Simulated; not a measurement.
The same path of CH7Al2N (11 atoms, charge 0, multiplicity 1) was run twice with different band settings. Lost on the way: Al4–H11. Made: N2–H11.

All numbers below come from RKS BLYP-D4/def2-SVP.

Relaxed end points:

```xyz
11
Properties=species:S:1:pos:R:3
C -0.004 1.442 0.090
N 0.034 -0.043 0.007
Al -0.415 -1.026 1.473
Al 0.456 -0.837 -1.577
H 0.993 1.865 0.345
H -0.312 1.906 -0.872
H -0.712 1.798 0.868
H -0.311 -2.608 1.375
H -0.904 -0.239 2.769
H 0.695 0.108 -2.837
H 0.545 -2.422 -1.620
```

```xyz
11
Properties=species:S:1:pos:R:3
C -0.410 1.314 -0.159
N -0.321 -0.161 -0.317
Al 0.147 -1.388 1.199
Al 1.412 -1.024 -0.976
H 0.483 1.680 0.387
H -0.442 1.833 -1.140
H -1.300 1.618 0.434
H -0.877 -2.608 1.308
H 0.695 -0.564 2.452
H 1.826 -0.249 -2.338
H -1.150 -0.506 -0.829
```

Common settings: movable images 7; climbing image yes; spring 5.0 eV/Å²; start path through a guess of the saddle point; force threshold 0.03 eV/Å; iteration limit 60; end points relaxed.

| run | optimiser |
| --- | --- |
| 1 | quadratic models (default) |
| 2 | fire |

Task: What does each run give, and how far can it be trusted?

Result: Run 1: converged after 17 iterations, highest image 2.714 eV above the first end. Neighbouring images differ by up to 1.5 eV, so the band resolves the path poorly. A vibrational analysis at the climbing image gives one clearly imaginary mode, 1289i cm⁻¹: a first-order saddle point.
Run 2: not converged after 60 iterations, highest image 2.732 eV above the first end. The band didn't meet its force threshold, so its energies are provisional: the largest band force was still 0.23 eV/Å, and over the last iterations the top stayed at 2.73 eV.
The orbitals stay closed-shell, which can raise the energy where a bond breaks towards radicals; this wasn't checked here.

Timing: 5 timed runs behind this (1 unconverged or failed) lasted 14 s to 6.5 min of wall time each (median 39 s), on 2 threads of Intel Xeon 6975P-C (Granite Rapids). Of these: BLYP-D4/def2-SVP relaxation (2 runs, 11 atoms), 14 to 16 s each; BLYP-D4/def2-SVP vibrational analysis, 39 s; BLYP-D4/def2-SVP path search (11 atoms), 2 min. Launch command: `dft run input.yaml --threads 2 --pin off --max-ram 3072MiB --backend cpu --events-out ev --progress --plain --runs-dir out`. Each time covers all that its run computed. The hosts were shared, and the program was a development build.
